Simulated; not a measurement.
A set of 12 reactions (redistribution), with CCSD(T)/CBS values in kJ/mol:

| reaction | ΔE |
| --- | --- |
| `C[O][Al]([NH2])[Cl]` + `CO[Si](O)([SiH3])Br` → `C[O][Al]([NH2])[SiH3]` + `CO[Si](O)(Cl)Br` | 54.6 |
| `C=N[Si](O)(F)Cl` + `[CH3][GeH2][Br]` → `O[Si](F)(Cl)Br` + `C=[N][GeH2][CH3]` | 47.6 |
| `BC[SiH](O)F` + `F[SiH2]OBS` → `O[SiH](F)O[SiH2]F` + `BCBS` | -18.6 |
| `C[O][SnH]([CH3])[SeH]` + `O[SiH]([SiH3])S` → `O[SiH]([SiH3])[SeH]` + `C[O][SnH]([CH3])[SH]` | 12.8 |
| `N=C(S)[SiH2]O` + `F[SiH](F)[O][GeH3]` → `O[SiH2]O[SiH](F)F` + `N=[C](S)[GeH3]` | -65.4 |
| `[CH3][AlH][SiH2]CF` + `N[SiH2][AlH2]` → `N[SiH2]CF` + `[CH3][AlH][SiH2][AlH2]` | -11.8 |
| `S[SiH2]BCCl` + `O[SiH2]O` → `OBCCl` + `O[SiH2][SiH2]S` | -39.5 |
| `COB(C)O[SiH3]` + `N[CH2][ZnH]` → `COB(N)O[SiH3]` + `C[CH2][ZnH]` | -128.0 |
| `B[SiH](B)F` + `F[CH2][GeH3]` → `B[SiH2]F` + `B[CH](F)[GeH3]` | -41.8 |
| `[CH3][AlH][SiH2]CF` + `BC(=C)S` → `B[C](=C)[AlH][CH3]` + `FC[SiH2]S` | -71.8 |
| `[OH][Ga]([OH])[O][SiH3]` + `C[O][GeH]([Cl])[O]C` → `C[O][GeH]([Cl])[O][SiH3]` + `C[O][Ga]([OH])[OH]` | 5.2 |
| `C[N](C)[Al]([OH])[OH]` + `Cl[Si]Br` → `[OH][Al]([OH])[Br]` + `CN(C)[Si]Cl` | -78.4 |

Calculated with an electronic-structure code (gas phase, PBE0-D4/def2-TZVP geometries, no zero-point term in ΔE). CBS: MP2 limit from def2 TZ/QZ plus the TZ coupled-cluster correction, frozen cores. Functionals use def2-TZVPP. B3LYP here is the variant with VWN-RPA as its local correlation; programs differ in this. def2 core potentials past Kr. For Br, Ga, Ge, Se, Sn outer-core shells are correlated without core-valence functions, which leaves a few kJ/mol of doubt a bond. Scalar relativity is left out up to krypton. Each species was taken in one conformer, which may not be the lowest. Close contacts that the SMILES don't draw, and that count in the energies: F···Al 2.06 Å in `[CH3][AlH][SiH2]CF`; Cl···B 2.14 Å in `S[SiH2]BCCl`.

**Question.** Give the mean, mean absolute and largest difference (level minus CCSD(T)/CBS, kJ/mol) for: PBE-D4, PBE0-D4, ωB97X-V, B2PLYP, PBE, r2SCAN, B3LYP, HF/def2-TZVPP, CCSD/def2-TZVPP, CCSD(T)/def2-TZVPP, MP2/def2-QZVPP, SCS-MP2/def2-QZVPP, HF/CBS(def2), MP2/CBS(def2). (An estimate is asked.)

**Answer.** Computed: 
```
             level  mean  mean absolute  largest
            PBE-D4   2.2            6.8     18.8
           PBE0-D4   0.8            4.1    -10.3
           ωB97X-V   1.5            2.9      8.1
            B2PLYP   0.3            2.6     -6.5
               PBE   2.0            6.9     17.5
            r2SCAN   0.8            3.4      9.8
             B3LYP   1.0            4.5    -15.3
     HF/def2-TZVPP  -1.4           10.1    -29.4
   CCSD/def2-TZVPP  -0.2            2.0      4.5
CCSD(T)/def2-TZVPP   0.2            1.2      2.8
    MP2/def2-QZVPP  -1.7            3.5      8.8
SCS-MP2/def2-QZVPP  -0.8            2.5     -9.2
      HF/CBS(def2)  -1.5           10.1    -29.5
     MP2/CBS(def2)  -1.7            3.6     -9.3
```

The largest T1 diagnostic in the set is 0.014, for `C[O][Ga]([OH])[OH]` (customary mark 0.02).

CCSD(T)/CBS is a level of theory with its own doubt, and the functionals carry their triple-zeta basis error, so these figures describe this set and don't rank the functionals.

Wall-clock times of runs on species here (3 to 15 atoms): PBE-D4/def2-TZVPP single point (47 runs), 0.85 to 15 s each on 2 to 4 threads, plus one NVIDIA H100 GPU for 8 of the runs; PBE0-D4/def2-TZVPP single point (47 runs), 0.9 to 19 s each on 2 to 4 threads, plus one NVIDIA H100 GPU for 8 of the runs; MP2/def2-QZVPP single point (44 runs), 3.7 s to 1.7 min each on 2 to 4 threads, plus one NVIDIA H100 GPU for 10 of the runs; CCSD(T)/def2-QZVPP single point, 28 s on 4 threads; CCSD(T)/def2-TZVPP single point (45 runs), 3.4 s to 6.3 min each on 2 to 4 threads, plus one NVIDIA H100 GPU for 10 of the runs; PBE0-D4/def2-TZVP vibrational analysis (26 runs), 12 s to 7 min each on 2 to 4 threads. They ran on various AMD EPYC, Arm Neoverse and Intel Xeon processors (where recorded). Some hosts and some GPUs were shared, so the times are rough. The program was a development build.
